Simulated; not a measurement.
Trial structure: Al2(mu-F)2F4 (intended: bonds 8 Al–F), positions of Al1 and F3 exchanged.

```xyz
8

Al     0.0025     1.1713     0.0010
Al    -1.3523     0.0084     0.0034
F      1.3524    -0.0085    -0.0031
F      2.0494     0.0060     1.4624
F      2.0295    -0.0110    -1.4778
F      0.0001    -1.1738     0.0068
F     -2.0405     0.0025     1.4725
F     -2.0413     0.0051    -1.4653
```
Charge 0, spin multiplicity 1.

Describe the outcome of relaxing it with PBE0/def2-TZVP, restricted.

After 26 energy evaluations the energy has fallen by 531.3 kcal/mol and it is the intended molecule with like atoms exchanged. Against the start: No longer counted as bonds: Al1–Al2 (1.79 → 2.74 Å). Newly counted as bonds: Al1–F4 (2.77 → 1.80 Å), Al1–F5 (2.77 → 1.63 Å), Al1–F6 (2.35 → 1.80 Å), Al2–F4 (3.70 → 1.80 Å). The end point (D2h): minimum.

Final geometry:
```xyz
8

Al     1.3413     0.0251    -0.2742
Al    -1.3414    -0.0252     0.2742
F      2.3580    -0.6354     0.8124
F      0.0911     1.0297     0.5405
F      1.8260     0.7137    -1.6676
F     -0.0912    -1.0297    -0.5407
F     -1.8260    -0.7137     1.6676
F     -2.3581     0.6353    -0.8123
```

Bonds are judged by distance (1.2 times the sum of covalent radii, 1.32 for bridging hydrogen, 1.5 where pieces are held stiffly; atoms across a flat four-ring of two O, N, S or halogen bridges, and doubly bridged s-block atoms, are not joined).
